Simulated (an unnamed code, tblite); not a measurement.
Cost and result up the ladder for C17H28O (46 atoms). The state is a triplet with charge 0. Geometry: PBE-D4/def2-SVP.

Cartesian coordinates in Å:
```
C -2.704 -0.305 -0.635
C -2.172 1.219 -2.564
C -0.964 -0.969 -2.289
O -0.348 -0.304 -0.034
C 0.267 1.204 -1.864
C 1.531 -2.797 2.459
C 2.923 -1.215 0.944
C -1.472 1.867 -0.214
C 0.968 2.222 0.342
C 0.683 -0.467 3.161
C -2.317 -0.252 -2.126
C -1.595 0.379 0.179
C 0.332 -1.872 2.811
C -1.097 1.920 -1.714
C 0.073 -0.258 -1.408
C 1.367 1.931 -1.066
C 2.181 -2.546 1.091
C -0.437 2.622 0.643
H -3.674 0.205 -0.457
H -2.814 -1.357 -0.297
H -3.144 1.748 -2.455
H -1.896 1.271 -3.640
H -1.045 -2.032 -1.977
H -0.632 -0.957 -3.349
H 2.229 -0.354 1.007
H 0.556 1.185 -2.938
H 1.167 -3.847 2.487
H 2.301 -2.720 3.260
H 3.448 -1.156 -0.033
H 3.688 -1.090 1.739
H -2.469 2.337 -0.067
H 1.746 2.349 1.110
H 0.563 0.349 2.433
H 1.210 -0.246 4.105
H -3.094 -0.756 -2.739
H -1.786 0.285 1.269
H -0.370 -1.880 1.951
H -0.197 -2.345 3.672
H -0.995 2.981 -2.033
H 1.044 -0.796 -1.425
H 2.312 1.347 -1.095
H 1.595 2.886 -1.611
H 1.396 -2.618 0.306
H 2.889 -3.380 0.890
H -0.664 2.491 1.724
H -0.581 3.719 0.446
```

The unnamed code on 2 threads of AMD EPYC 7R13 on a shared host and a share (18 GiB) of an NVIDIA H100 80GB HBM3; xTB runs through tblite. Times are rough, summed over both states, and most runs start from the orbitals of an earlier one. B2PLYP/def2-TZVP serves as the yardstick here, not as an exact answer. The other state is a doublet.

The xTB rows come from tblite. B3LYP takes the VWN-RPA correlation. Correlated methods freeze 18 core orbitals. Single mean-field runs in def2-TZVP are fitted with def2-universal-jkfit. HOMO above LUMO, or a gap near zero within one spin, warns that the state may not be the lowest or that an electron is smeared out. In the triplet geometry the species has come apart into loosely held pieces. At PBE-D4/def2-TZVP a singlet of charge 0 lies 3.33 eV below the triplet, each at its own geometry. In the doublet geometry the species has come apart into loosely held pieces.

Correlated methods converge slowly with the basis.

Raw xTB energies of ions are shifted by several eV, and xTB has no spin-polarisation term.

```tsv
level	functions	wall time	vertical IE (eV)	difference from B2PLYP/def2-TZVP (eV)	remarks
GFN2-xTB	100	–	10.29	3.61	–
GFN1-xTB	128	–	11.35	4.67	–
PBE-D4/def2-TZVP	726	13 s	6.12	-0.56	gap within one spin near zero (+1 doublet)
PBE0-D4/def2-TZVP (with forces)	726	16 s	6.69	0.01	–
B3LYP-D4/def2-TZVP	726	16 s	6.61	-0.07	–
B2PLYP/def2-TZVP	726	18 s	6.68	0.00	–
r2SCAN-D4/def2-TZVP (with forces)	726	20 s	6.42	-0.26	gap within one spin near zero (+1 doublet)
ωB97M-V/def2-TZVP	726	27 s	6.74	0.06	–
```
